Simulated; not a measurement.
Reactions of CH4BrClGe, SMILES `Cl[CH]([GeH3])Br`.

Program: an electronic-structure code. Geometries: PBE0-D4/def2-TZVP. ΔE: electronic, gas phase. CCSD(T)/CBS is the MP2 limit (def2-TZVPP, def2-QZVPP) plus CCSD(T) − MP2 in def2-TZVPP, frozen cores. This one scheme is used for every species. Functionals use def2-TZVPP. Elements past krypton have def2 core potentials. For Br, Ge, Sn outer-core shells are correlated without core-valence functions, which leaves a few kJ/mol of doubt a bond. Scalar relativity is left out up to krypton. One conformer a species, not always the lowest.

| reaction | r2SCAN-D4 (kJ/mol) |
| --- | --- |
| `Cl[CH]([GeH3])Br` + H₂ → `ClCBr` + GeH₄ | -40 |
| `Cl[CH]([GeH3])Br` + `BC(C)C` → `B[CH](C)[GeH3]` + `CC(Cl)Br` | -48 |
| `Cl[CH]([GeH3])Br` + `C[O][Sn]([OH])([F])[F]` → `C[O][Sn]([F])([F])[GeH3]` + `OC(Cl)Br` | -26 |
| `Cl[CH]([GeH3])Br` + `[AlH2][NH][SiH2]Br` → `[AlH2][NH][SiH2][GeH3]` + `ClC(Br)Br` | 150 |
| `Cl[CH]([GeH3])Br` + `[Cl][SnH3]` → `[Cl][SnH2][GeH3]` + `ClCBr` | -71 |
| `Cl[CH]([GeH3])Br` → `ClCBr` + `[GeH2]` | 162 |
| `Cl[CH]([GeH3])Br` + H–F → `F[CH]([GeH3])Br` + HCl | 11 |
| `Cl[CH]([GeH3])Br` + `B[CH2][AlH2]` → `B[CH2][AlH][GeH3]` + `ClCBr` | -56 |

Question: Give the CCSD(T)/CBS values in the same order. (Best estimate.)

Answer: The calculation gave: -34, -44, -2, 158, -68, 155, 29, -47 kJ/mol.

Largest T1 diagnostic: 0.015, for `C[O][Sn]([OH])([F])[F]`.

Wall times of runs on species here (2 to 13 atoms): CCSD(T)/def2-QZVPP single point (5 runs), 0.15 to 33 s each on 2 threads; PBE0-D4/def2-TZVP vibrational analysis (18 runs), 0.15 s to 5.3 min each on 2 to 4 threads, plus one NVIDIA H100 GPU for 2 of the runs. They ran on various AMD EPYC and Arm Neoverse processors (where recorded). Some hosts and some GPUs were shared with other jobs. The program was a development build.
